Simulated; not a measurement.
Pm, configuration [Xe] 4f5 6s2. Method: scalar-relativistic Kohn-Sham, AM05, spin-unpolarised, spherical densities, point nucleus; computed with a radial shooting solver on a logarithmic mesh with Libxc functionals.

Unscreened Slater integrals over Kohn-Sham orbitals (hartree).

integral       value
F0(4f,4f)    0.90081
F2(4f,4f)    0.40882
F4(4f,4f)    0.25302
F6(4f,4f)    0.18108
F0(4f,6s)    0.26830
G3(4f,6s)   0.011224
F0(4f,5p)    0.62051
F2(4f,5p)    0.22700
G2(4f,5p)    0.13566
G4(4f,5p)    0.10075
F0(4f,5s)    0.69794
G3(4f,5s)    0.15022
F0(6s,6s)    0.20662
F0(6s,5p)    0.25970
G1(6s,5p)   0.017722
F0(6s,5s)    0.26326
G0(6s,5s)  0.0092641
F0(5p,5p)    0.53255
F2(5p,5p)    0.28569
F0(5p,5s)    0.57234
G1(5p,5s)    0.38068
F0(5s,5s)    0.62495

Derived for the open shells (J is the average intra-shell exchange parameter used in DFT+U). 4f: F4/F2 = 0.619, F6/F2 = 0.443, J = (286 F2 + 195 F4 + 250 F6)/6435 = 0.03287 hartree.

The calculation behind this took 0.22 s on one thread (processor not recorded).
